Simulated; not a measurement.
`N[SiH](Cl)O[SiH3]` → `N[Si]Cl` + `O[SiH3]` at 500 K and 1 bar (silylene formation by 1,1-elimination).

Computed with an electronic-structure code on PBE0-D4/def2-TZVP structures; ΔE is electronic, products minus reactants. CBS: MP2 limit from def2 TZ/QZ plus the TZ coupled-cluster correction, frozen cores. This one scheme is used for every species. One conformer a species, not always the lowest.

```
            species  CCSD(T)/CBS energy (Eh)  H − E (kJ/mol)  S (J/(mol·K))
`N[SiH](Cl)O[SiH3]`              -1171.60384           230.9          467.3
          `N[Si]Cl`               -804.81589           100.4          317.4
          `O[SiH3]`               -366.69042           127.4          292.9
```

H − E and S are ideal-gas, rigid-rotor, harmonic terms from PBE0-D4/def2-TZVP, for one conformer and one mirror image of each species. 1 Eh = 2625.50 kJ/mol, R = 8.31446 J/(mol·K).

Task: By hand: ΔE, ΔH, ΔS and ΔG.

Result: ΔE = (-804.81589) + (-366.69042) − (-1171.60384) = 0.09753 Eh = 256.1 kJ/mol. Δ(H − E) = 100.4 + 127.4 − 230.9 = -3.1, so ΔH = 253.0 kJ/mol. ΔS = 317.4 + 292.9 − 467.3 = 143.0 J/(mol·K). ΔG = 253.0 − 500 × (143.0)/1000 = 181.5 kJ/mol.

Task: By hand: the equilibrium constant, and the temperature at which ΔG would vanish if ΔH and ΔS stayed fixed.

Result: log₁₀ K = −ΔG/(RT ln 10) = -19.0. ΔG = 0 at ΔH/ΔS = 1769 K.

The number of gas molecules changes by +1, which sets the sign of ΔS. A doubt of 5 kJ/mol in ΔE shifts log₁₀ K by 0.5 here. Other conformers and mirror images would add mixing entropy, several J/(mol·K) or more a flexible species. Modes under 60 cm⁻¹, often nearly free rotors, make the harmonic entropy too high. These are equilibria of isolated gas molecules and say nothing of rates. Largest T1 diagnostic: 0.013 (customary marks: 0.02 for closed shells, 0.045 for open ones).

Wall-clock times of runs on species here (5 to 11 atoms): PBE0-D4/def2-TZVP relaxation (3 runs), 6 to 17 s each on 2 threads, plus one NVIDIA H100 GPU for one of the runs; PBE0-D4/def2-TZVP vibrational analysis (3 runs), 22 to 54 s each on 2 threads, plus one NVIDIA H100 GPU for one of the runs. The processor was AMD EPYC 7R13 (where recorded). Some hosts and some GPUs were shared, so the times are rough. The program was a development build.
